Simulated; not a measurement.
Species: neutral fermium. Configuration: [Rn] 5f12.5 7s1.5 (fractional occupations, a model configuration). Calculated with a radial shooting solver on a logarithmic mesh with Libxc functionals: non-relativistic Kohn-Sham, PBE, spin-polarised, spherical densities, point nucleus; open shells are filled with parallel spins first (spin-orbit coupling, left out, can overturn this in heavy ions); relativity is left out, which matters for an element this heavy.

Normalised radial functions P(r) = r R(r), r in bohr:

r            6p up  5f down
0.0008216   0.0006   0.0000
0.001141    0.0012   0.0000
0.001583    0.0022   0.0000
0.002198    0.0041   0.0000
0.003076    0.0076   0.0000
0.00427     0.0138   0.0000
0.005927    0.0245   0.0000
0.008228    0.0419   0.0001
0.01142     0.0681   0.0003
0.01598     0.1041   0.0011
0.02219     0.1406   0.0035
0.0308      0.1580   0.0106
0.04276     0.1216   0.0299
0.05936     0.0047   0.0769
0.08306    -0.1587   0.1777
0.1153     -0.2124   0.3394
0.1601     -0.0218   0.5145
0.2222      0.2641   0.5511
0.3109      0.2087   0.2582
0.4316     -0.2417  -0.3322
0.5992     -0.4335  -0.8919
0.8318      0.0487  -1.0612
1.155       0.6903  -0.8495
1.616       0.8745  -0.5112
2.243       0.6055  -0.2471
3.114       0.2624  -0.0948
4.322       0.0702  -0.0283
6           0.0103  -0.0060
8.396       0.0006  -0.0007
11.66       0.0000  0.0000
16.18       0.0000  0.0000

6p up: eigenvalue -20.691 eV, 4 radial nodes at r = 0.0599, 0.164, 0.367, 0.813 bohr, <r> = 1.76 bohr, 90 % of the charge inside 2.57 bohr. 5f down: eigenvalue -9.755 eV, 1 radial node at r = 0.364 bohr, <r> = 1.05 bohr, 90 % of the charge inside 1.67 bohr.

Timing: the run behind this took 0.33 s on one thread (processor not recorded).
